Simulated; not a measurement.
## Ligand exchange: Ti(CH3)3F + C2F4 → Ti(CH3)2F2 + C3H3F3

Species: Ti(CH3)3F, singlet; C2F4 (tetrafluoroethylene) `FC(F)=C(F)F`, singlet; Ti(CH3)2F2, singlet; C3H3F3 `CC(F)=C(F)F`, singlet. The partners trade CH3 for F: Ti–CH3 and C–F bonds give way to Ti–F and C–CH3.

Shapes, held fixed at every level: PBE0-D4/def2-TZVP. Programs: an electronic-structure code. The zero-point and thermal change to 298 K, harmonic and unscaled (PBE0-D4/def2-TZVP), is +8.7 kJ/mol.

| level | kind | ΔH(298 K) (kJ/mol) | less CCSD(T)/def2-TZVPP | core time (sum over the molecules) |
| --- | --- | --- | --- | --- |
| SPW92/def2-TZVPP | LDA | -278.2 | +7.8 | 22 s |
| PBE0-D4/def2-TZVPP | global hybrid | -278.7 | +7.3 | 49 s |
| wB97M-V/def2-TZVPP | range-separated hybrid | -282.3 | +3.7 | 2.9 min |
| wB97X-V/def2-TZVPP | range-separated hybrid | -286.5 | -0.5 | 2 min |
| CCSD(T)/def2-SVP | coupled cluster or CI | -291.4 | -5.4 | 2.7 min |
| CCSD/def2-SVP | coupled cluster or CI | -291.9 | -5.9 | – |
| CCSD/def2-TZVPP | coupled cluster or CI | -286.7 | -0.7 | – |
| CCSD(T)/def2-TZVPP | coupled cluster or CI | -286.0 | 0.0 | 83 min |

The highest level, CCSD(T)/def2-TZVPP, gives ΔH(298 K) = -286.0 kJ/mol; the levels span -291.9 to -278.2. The column of differences is taken from that level and isn't an error. No measured value is set beside it here. Outer-core shells of Ti are correlated, in sets that cover them unevenly. Core time is wall time times threads, on shared x86 and Arm servers, and rough.

Run times: 28 timed runs behind this (inputs of 6 to 14 atoms) took 0.7 s to 7.6 min of wall time each (median 8.8 s), on 2 to 8 threads of Arm Neoverse V1 (where recorded). Of these: PBE0-D4/def2-TZVPP single point (4 runs), 2.6 to 4.3 s each; CCSD(T)/def2-TZVPP single point (4 runs), 82 s to 7.6 min each. The times give a sense of scale, and aren't a controlled comparison. Some hosts were shared, so the times are rough. The program was a development build.
